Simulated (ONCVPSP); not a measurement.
# Pseudopotential generation for Sm (Z = 62): ONCV, PBE, scalar-relativistic.

```json
{
  "Element": "Sm",
  "Generator": "ONCVPSP 4.0.1",
  "Type": "optimised norm-conserving Vanderbilt (ONCV)",
  "Functional": "PBE",
  "Relativity": "scalar-relativistic",
  "Frozen core": "[Kr] 4d10",
  "Valence charge": "16",
  "Reference configuration": "4f6 5s2 5p6 5d0.5 6s1.5",
  "Partial waves": "5s+6s: rc 2.75 bohr, ncon 3, nbas 7, qcut 4.4 1/bohr, 2 projectors; 5p: rc 2.65 bohr, ncon 4, nbas 8, qcut 4.5 1/bohr, 1 projector; 5d: rc 4.00 bohr, ncon 4, nbas 8, qcut 4.3 1/bohr, 1 projector; 4f: rc 1.45 bohr, ncon 4, nbas 8, qcut 13.1 1/bohr, 1 projector",
  "Local potential": "polynomial inside 1.20 bohr (lpopt 5, dvloc0 0 Ha)",
  "Core correction": "Teter function, fcfact 1.5, rcfact 1.65"
}
```

All-electron outer shells of the reference configuration (PBE, scalar-relativistic, ld1.x):

```
shell  level (eV)  outermost node (bohr)  outermost maximum (bohr)
   4d     -128.24                   0.28                      0.59
   5s      -42.65                   0.69                      1.27
   5p      -22.65                   0.73                      1.43
   6s       -3.37                   1.70                      3.71
   4f       -1.90                      –                      0.61
   5d       -1.36                   0.84                      2.22
```

Task: Does this generation succeed?

Result: No. ONCVPSP 4.0.1 stopped with "sratom123: lschfb convergence ERROR n,l,iter= 4 3 4": the all-electron bound-state solver failed for one shell.

Run time: the ONCVPSP run behind this lasted 0.05 s of wall time on one thread (processor not recorded).
